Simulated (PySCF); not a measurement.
**Two probes of the same atoms: core binding energy and nuclear shielding**

Compound: C6H8Ge.
Geometry (PBE0-D3(BJ)/def2-SVP, Å), atoms numbered from 1 in this order:
```
atom  x, y, z in Å
C1    -2.8341   -2.0402    0.3215
C2    -2.1081   -1.0850    0.5209
Ge3   -1.0018    0.4403    0.8187
C4    -1.5677    1.8859   -0.3505
C5     0.7906   -0.0473    0.4395
C6     1.9441   -0.3546    0.1970
C7     3.3148   -0.7325   -0.0951
H8    -3.4675   -2.8925    0.1493
H9    -1.1169    0.8282    2.3021
H10   -0.9258    2.7649   -0.1954
H11   -1.4875    1.5654   -1.3986
H12   -2.6111    2.1594   -0.1395
H13    3.9697   -0.5473    0.7708
H14    3.7109   -0.1607   -0.9487
H15    3.3808   -1.8028   -0.3458
```

Binding energies: PySCF, delta-SCF UKS SCAN, pcX-2 on the ionised atom, pcseg-1 elsewhere, spin-free X2C. Shieldings: GIAO KT2/pcSseg-1, non-relativistic, same geometry.

```csv
atom,C 1s (eV)
C1,290.09
C2,289.98
C4,290.21
C5,289.44
C6,290.11
C7,291.58
```

Task: What are the absolute isotropic shieldings of these atoms?

Result: 
| atom | environment | C 1s (eV) | isotropic shielding (ppm) |
| --- | --- | --- | --- |
| C5 | alkyne carbon | 289.44 | 109.8 |
| C2 | alkyne carbon | 289.98 | 105.5 |
| C1 | terminal alkyne carbon | 290.09 | 92.8 |
| C6 | alkyne carbon | 290.11 | 81.7 |
| C4 | sp3 carbon bound to germanium | 290.21 | 182.1 |
| C7 | propargylic carbon | 291.58 | 176.6 |

Task: Among the listed atoms, is the one with the highest binding energy also the least shielded?

Result: No. The highest binding energy is at C7 (291.58 eV, shielding 176.6 ppm), the lowest shielding at C6 (81.7 ppm, 290.11 eV).

Over these 6 sites the two quantities correlate at r = 0.61. By binding energy: C5 < C2 < C1 ≈ C6 < C4 < C7. By shielding: C6 < C1 < C2 < C5 < C7 < C4.

The unrestricted hole states depart most from a pure doublet (⟨S²⟩ = 0.75; over 0.85 named) for C 1s of C2 (0.87) and C 1s of C6 (0.86), which makes these values less certain. Geometry: PBE0-D3(BJ)/def2-SVP; no solvent, vibrations or thermal averaging.

Timing: of two timed runs behind this (inputs of 15 atoms), the shorter needed 52 s of wall time and the longer 1.8 min, on one thread of Arm Neoverse N1. Among them: KT2/pcSseg-1 NMR shielding, 52 s. The hosts were shared with other jobs, which can slow a run.
